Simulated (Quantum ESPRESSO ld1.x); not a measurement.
All-electron atom: Fm XII in [Hg] 5f7 6p2. Calculated with ld1.x of Quantum ESPRESSO 7.5: Dirac Kohn-Sham, PBEsol, spin-unpolarised, spherical densities, point nucleus; open shells are shared between the two j in proportion to 2j + 1.

Spin-orbit splittings of the eigenvalues, e(l+1/2) - e(l-1/2), with zeta = 2 splitting/(2l+1) and mean radii in bohr:

| shell | occ. | splitting (eV) | zeta (eV) | <r> j=l-1/2 | <r> j=l+1/2 |
|---|---|---|---|---|---|
| 2p | 6 | 5853 | 3902 | 0.03949 | 0.05090 |
| 3p | 6 | 1378 | 918.9 | 0.1208 | 0.1412 |
| 3d | 10 | 264.3 | 105.7 | 0.1211 | 0.1270 |
| 4p | 6 | 374.6 | 249.7 | 0.2759 | 0.3147 |
| 4d | 10 | 66.40 | 26.56 | 0.3083 | 0.3194 |
| 4f | 14 | 18.47 | 5.277 | 0.3019 | 0.3071 |
| 5p | 6 | 98.66 | 65.77 | 0.5810 | 0.6593 |
| 5d | 10 | 15.02 | 6.009 | 0.7127 | 0.7373 |
| 5f | 7 | 2.787 | 0.7962 | 0.8949 | 0.9091 |
| 6p | 2 | 23.96 | 15.97 | 1.206 | 1.350 |

The calculation behind this took 0.97 s of wall time on one thread (processor not recorded).
